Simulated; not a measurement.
Results at the PBE0-D4/def2-TZVP geometry: HOMO–LUMO gap (ωB97M-V/def2-TZVPP) 10.79 eV; size of the dipole moment (PBE/def2-TZVPP) 4.26 D; HOMO energy (PBE0/def2-TZVPP) -7.88 eV.

Question: Which molecule gave them?
A. `N#[C][GeH2][SH]`
B. `OC([SiH3])Cl`
C. `N#C[S][GeH3]`
D. `O[SiH](F)CS`

Answer: C. The others give `OC([SiH3])Cl`: 12.15, 1.74, -8.13; `N#[C][GeH2][SH]`: 11.21, 3.31, -8.07; `O[SiH](F)CS`: 11.16, 1.72, -7.12.

Wall times of runs on species here: PBE0-D4/def2-TZVP vibrational analysis (3 runs), 61 s to 2.4 min each. They ran on 2 threads of various AMD EPYC, Arm Neoverse and Intel Xeon processors. Shared hosts; development build.
